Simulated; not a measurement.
Values are calculated unless marked as measured or tabulated.
Task: Rf XIV, configuration [Xe] 4f14 5d10 5f(5/2: 6, 7/2: 4) 6s1 6p(1/2: 2, 3/2: 0) (not the ground configuration). Level of theory: Dirac Kohn-Sham, BLYP, spin-unpolarised, spherical densities, finite nucleus; Fermi nuclear charge, rms radius 5.95 fm (estimated from 0.836 A^(1/3) + 0.57 fm) (a radial shooting solver on a logarithmic mesh with Libxc functionals).

Spin-orbit splittings of the eigenvalues, e(l+1/2) - e(l-1/2), with zeta = 2 splitting/(2l+1) and mean radii in bohr:

shell  occ.  splitting (eV)  zeta (eV)  <r> j=l-1/2  <r> j=l+1/2
2p        6               ?          ?      0.03662      0.04863
3p        6            1710       1140       0.1130       0.1344
3d       10           317.6      127.0       0.1150       0.1211
4p        6           472.6      315.1       0.2574       0.2975
4d       10           81.83      32.73       0.2901       0.3013
4f       14           23.28      6.651       0.2822       0.2875
5p        6           128.6      85.71       0.5363       0.6163
5d       10           19.34      7.734       0.6599       0.6843
5f       10           3.849      1.100       0.8072       0.8211
6p        2           31.99      21.32        1.102        1.248

Estimate the 2p splitting.

Result: 7193 eV (zeta = 4796 eV).

The calculation behind this needed 0.25 s of wall time on one thread (processor not recorded).
